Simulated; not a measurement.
`BOC(C)[SiH3]` → `B[SiH](C)CO`  (isomerisation)

Isolated molecules relaxed with PBE0-D4/def2-TZVP; ΔE leaves out vibrations. CCSD(T)/CBS is the MP2 limit (def2-TZVPP, def2-QZVPP) plus CCSD(T) − MP2 in def2-TZVPP, frozen cores. DFT in def2-TZVPP. B3LYP here is the variant with VWN-RPA as its local correlation; programs differ in this. One conformer a species, not always the lowest.

`BOC(C)[SiH3]`:

Z-matrix (Å, degrees):
```
C
O 1 1.432
Si 1 1.900 2 107.7
C 1 1.514 2 109.1 3 123.0
H 1 1.099 2 108.7 3 -117.5
B 2 1.340 1 122.4 3 116.8
H 3 1.488 1 109.1 2 -177.7
H 3 1.486 1 109.6 2 62.6
H 3 1.486 1 109.6 2 -58.0
H 4 1.093 1 110.5 2 -179.4
H 4 1.092 1 110.9 2 -59.2
H 4 1.093 1 110.7 2 60.8
H 6 1.204 2 120.2 1 0.6
H 6 1.196 2 116.9 1 -179.5
```

`B[SiH](C)CO`:

Cartesian coordinates in Å:
```
B -0.988 0.205 -1.716
Si -0.289 -0.626 -0.020
C -1.106 0.236 1.440
C 1.592 -0.403 0.093
O 1.951 0.966 -0.082
H -0.342 0.957 -2.394
H -2.105 -0.002 -2.091
H -0.620 -2.085 0.007
H -2.195 0.207 1.372
H -0.809 -0.249 2.373
H -0.788 1.280 1.487
H 1.947 -0.685 1.088
H 2.123 -1.051 -0.618
H 1.627 1.249 -0.941
```

```
             level  ΔE (kJ/mol)
            PBE-D4        137.1
            B2PLYP        152.3
            r2SCAN        142.4
              PBE0        137.2
             B3LYP        149.8
     HF/def2-TZVPP        155.0
SCS-MP2/def2-TZVPP        154.6
      HF/CBS(def2)        156.0
```

What does CCSD(T)/CBS give? (An estimate is asked.)

Computed: +145.1 kJ/mol. The listed levels differ from it by -8.0, 7.2, -2.7, -7.9, 4.7, 9.9, 9.5, 10.9 kJ/mol.

Largest T1 diagnostic among the species: 0.013.

CCSD(T)/CBS has its own doubt, a few kJ/mol and more with outer-core shells, so smaller differences from it don't rank the levels.

Wall-clock times of runs on species here (14 atoms): PBE-D4/def2-TZVPP single point (2 runs), 2.2 to 2.7 s each; PBE0-D4/def2-TZVPP single point (2 runs), 2.5 to 2.9 s each; MP2/def2-QZVPP single point (2 runs), 21 to 26 s each; PBE0-D4/def2-TZVP relaxation (2 runs), 37 to 44 s each; PBE0-D4/def2-TZVP vibrational analysis, 2.5 min; CCSD(T)/def2-TZVPP single point (2 runs), 2.8 to 3.6 min each. They ran on 4 threads of AMD EPYC 9B14 or Arm Neoverse V2. The hosts were shared, and the program was a development build.
